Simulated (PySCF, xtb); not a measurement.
Ge(H)2(Et)(OH) (C2H8GeO), SMILES C[CH2][GeH2][OH]. The values are those of a single conformer.

Harmonic wavenumbers (cm⁻¹) from GFN2-xTB run with xtb 6.7.1 at its own minimum, in rising order: 54, 156, 198, 230, 252, 437, 541, 570, 617, 669, 744, 801, 825, 965, 1005, 1064, 1231, 1258, 1414, 1464, 1499, 1507, 1870, 2005, 2957, 2987, 3000, 3006, 3016, 3652.

Task: What does PBE-D3(BJ)/def2-SVP (PySCF) give at its own minimum? (The exact figures need the calculation; the answer reports its results.)

Result: 58, 131, 158, 215, 271, 459, 559, 634, 663, 692, 774, 822, 907, 936, 953, 1029, 1191, 1205, 1340, 1384, 1424, 1428, 2028, 2095, 2960, 2981, 3033, 3044, 3052, 3742. Paired by order, the mean absolute difference is 46 cm⁻¹ and the zero-point energies are 57.2 and 57.4 kcal/mol.
